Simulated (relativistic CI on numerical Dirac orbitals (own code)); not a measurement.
Radial Dirac CI calculation of Xe⁴⁶⁺.

Command:

```sh
python run_levels.py task.json out
```

Input:

```
atom Xe  Z=54  charge=46  electrons=8
nucleus A=132  rms_radius_fm=4.7859
hamiltonian dirac-coulomb  breit=on  qed=on  c_scale=1
orbitals kli  potential=per-configuration
slater_scale 1
correlation none
mixing on
grid step=0.15 r_max=2.8
scf mixing=0.4 start=green max_iterations=60 tolerance=2e-08 node_fill=0.05
configurations
  [He] 2s2 2p4
  [He] 2s 2p5
  [He] 2p6
  [He] 2p5 3s
  [He] 2p5 3p
end
```

Output:

```
SCF 1: [He] 2s2 2p4
 iter      energy (Ha)   residual   last orbital (Ha)
    1     -4977.213816   2.94e+00   -352.86715
    2     -4982.782125   1.75e+00   -330.55141
    3     -4985.807423   3.28e-02   -299.27600
    4     -4985.809179   4.18e-03   -299.47556
    5     -4985.809131   1.62e-04   -299.43239
    6     -4985.809130   1.51e-05   -299.43525
    7     -4985.809130   5.85e-08   -299.43520
    8     -4985.809130   3.46e-08   -299.43520
    9     -4985.809130   8.43e-11   -299.43520
SCF 2: [He] 2s 2p5
 iter      energy (Ha)   residual   last orbital (Ha)
    1     -4958.071415   3.01e+00   -352.86715
    2     -4964.121183   1.79e+00   -330.01151
    3     -4967.396847   3.17e-02   -298.14059
    4     -4967.396900   3.13e-02   -298.14325
    5     -4967.398792   1.52e-04   -298.24301
    6     -4967.398792   5.38e-05   -298.24471
    7     -4967.398792   5.72e-07   -298.24565
    8     -4967.398792   8.06e-08   -298.24565
    9     -4967.398792   1.14e-09   -298.24565
SCF 3: [He] 2p6
 iter      energy (Ha)   residual   last orbital (Ha)
    1     -4937.285410   3.08e+00   -352.86715
    2     -4943.895261   1.83e+00   -329.47422
    3     -4947.452883   3.80e-02   -296.89506
    4     -4947.456376   9.64e-03   -297.21169
    5     -4947.456480   9.00e-05   -297.06731
    6     -4947.456480   3.02e-05   -297.06935
    7     -4947.456480   6.61e-08   -297.06884
    8     -4947.456480   1.27e-08   -297.06884
SCF 4: [He] 2p5 3s
 iter      energy (Ha)   residual   last orbital (Ha)
    1     -4773.030579   2.97e+00   -154.51437
    2     -4778.427725   1.77e+00   -146.37641
    3     -4781.303171   3.09e-02   -135.23641
    4     -4781.305430   7.21e-03   -135.14730
    5     -4781.305250   4.53e-05   -135.11182
    6     -4781.305244   6.07e-06   -135.11178
    7     -4781.305243   4.43e-07   -135.11176
    8     -4781.305243   3.77e-09   -135.11176
SCF 5: [He] 2p5 3p
 iter      energy (Ha)   residual   last orbital (Ha)
    1     -4767.638079   2.95e+00   -149.76922
    2     -4773.220123   1.75e+00   -140.94972
    3     -4776.247292   3.05e-02   -128.98798
    4     -4776.248745   7.29e-03   -128.91785
    5     -4776.248852   4.03e-05   -128.87841
    6     -4776.248856   6.27e-06   -128.87844
    7     -4776.248856   4.13e-07   -128.87841
    8     -4776.248856   4.01e-09   -128.87841
orbital energies (Ha): 1s -1401.7069  2s -320.9403  2p1/2 -312.3735  2p3/2 -299.4352
configuration averages (Ha): Dirac-Coulomb, Breit, QED
  2s2 2p4                      -4985.809130    3.890846    3.710863
  2s 2p5                       -4967.398792    3.971633    3.502146
  2p6                          -4947.456480    4.087944    3.294308
  2p5 3s                       -4781.305243    3.778832    3.337968
  2p5 3p                       -4776.248856    3.794999    3.281048
levels: no., configuration, term, J, E (cm-1), weight
   1 2s2 2p4                3P   2                0.0  0.70
   2 2s2 2p4                1S   0           304342.2  0.62
   3 2s2 2p4                3P   1          2695967.4  1.00
   4 2s2 2p4                1D   2          2831765.0  0.70
   5 2s 2p5                 3P*  2          4800674.2  1.00
   6 2s 2p5                 1P*  1          5236139.8  0.54
   7 2s2 2p4                3P   0          5637735.8  0.62
   8 2s 2p5                 3P*  0          7561251.0  1.00
   9 2s 2p5                 3P*  1          7823757.2  0.54
  10 2p6                    1S   0         10307342.6  0.99
  11 2p5 3s                 3P*  2         45715537.0  1.00
  12 2p5 3s                 1P*  1         45763012.2  0.66
  13 2p5 3p                 3P   1         46297151.8  0.48
  14 2p5 3p                 3D   2         46314351.3  0.51
lowest total energy -4986.786867 Ha
warning: orbitals of one symmetry overlap by 6.2e-05
warning: an occupied orbital reaches the end of the grid
end: converged
```

Against the reference input this run has: grid step 0.15. The reference run ends at -4986.781663 Ha with Breit and QED terms. The iteration limit was 60 against 150. This setting is bad on purpose; its numbers may not be properties of the ion.
